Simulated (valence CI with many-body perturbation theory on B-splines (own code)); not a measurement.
## Ra48+: what the settings do

Calculated by valence CI with perturbative core correlation (CI+MBPT): four valence electrons over a frozen Dirac-Fock core [Kr], radial functions for each j: 6 s, 6 p, 5 d, 5 f, 1 g, with the one-electron correlation potential Σ1, the two-electron term Σ2, the three-electron term Σ3, Breit, model QED; selected CI, second order for the rest, scaled by the run's own slope (own B-spline code, finite nucleus).

The last digits are not significant, and no measured levels were compared; by estimate large intervals hold to a few tenths of a per cent, small ones and those within an open d or f shell to about a per cent. Only levels of the ground parity were solved; by the run's estimate the other parity begins above the list, which can be wrong where configurations are misplaced.

The reference run has the lowest level (4d3/2^4) J=0 and an ionisation energy of 2663.64 eV. Its largest variational space holds 8725 state functions.

Levels are named by their leading jj configuration (3d3/2^4 stands for four electrons in 3d with j = 3/2), which in mixed levels can hold well under half, so a name can repeat and another be missing. Letters in brackets count levels of one name in rising energy.

Changed runs:
A. scale of Σ1 1 → 0.8
B. correlating orbitals by l 3 3 3 3 1 → 5 1 5 1 1; three-electron term on → off
C. Davidson tolerance 2e-05 → 0.001
D. logarithmic knot step 0.27 → 1.1 (bad on purpose)

Excitation energies of the reference run in cm⁻¹, and shifts in cm⁻¹:

```csv
Level,Reference,A,B,C,D
(4d3/2^3 4d5/2) J=1,333724,-239,-771,0,+799
(4d3/2^3 4d5/2) J=4,385462,-241,+275,0,+795
(4d3/2^3 4d5/2) J=2,396631,-245,-85,0,+816
(4d3/2^3 4d5/2) J=3,409001,-245,+355,0,+811
(4d3/2^2 4d5/2^2) J=2 [a],703252,-472,-708,0,+1570
(4d3/2^2 4d5/2^2) J=0 [a],703495,-477,-26,0,+1571
(4d3/2^2 4d5/2^2) J=4 [a],718086,-479,-476,0,+1593
(4d3/2^2 4d5/2^2) J=3 [a],723102,-479,-163,0,+1582
(4d3/2^2 4d5/2^2) J=5,741341,-479,+89,0,+1582
(4d3/2^2 4d5/2^2) J=6,756218,-481,+53,0,+1591
(4d3/2^2 4d5/2^2) J=1,759163,-481,+124,0,+1581
(4d3/2^2 4d5/2^2) J=3 [b],771050,-478,+452,0,+1568
Ionisation energy (eV),2663.64,-0.60,+0.00058,0,+1.56
```

No effect on these energies: C.

Cost: 5 timed runs behind this needed 24 to 44 s of wall time each (median 38 s), on one thread of Arm Neoverse V1. The hosts were shared with other jobs.
